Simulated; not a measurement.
The gradient vanishes at this geometry of WH3F3.

```xyz
7

W     -0.2709     0.0000     0.0000
H      0.7081     0.0000     1.3719
H      0.7081     0.0000    -1.3719
H      1.4774     0.0000     0.0000
F     -0.2128     1.8389     0.0000
F     -2.1969     0.0000     0.0000
F     -0.2128    -1.8389     0.0000
```
Charge 0, spin multiplicity 1.

Q: Is this stationary point a minimum or a saddle point for PBE/def2-TZVP with def2 ECPs, restricted? Give the evidence from the Hessian.

A: First-order saddle, 68i cm⁻¹. Modes (cm⁻¹): 68i, 131, 183, 191, 590, 629, 692, 707, 725, 812, 832, 897, 1888, 2080, 2081. The lowest imaginary mode moves mainly H2, H3, H4. Stepping along it and relaxing lowers the energy by 1.24 kJ/mol: the bonds are kept, in a shape that is six-coordinate with largest angles of 165° (trans F/H) and 163° (trans F/F) (that point against this one: bond angles differing by up to 24°), and the point group is then Cs (minimum). Spin–orbit coupling is left out, which matters for heavy atoms.
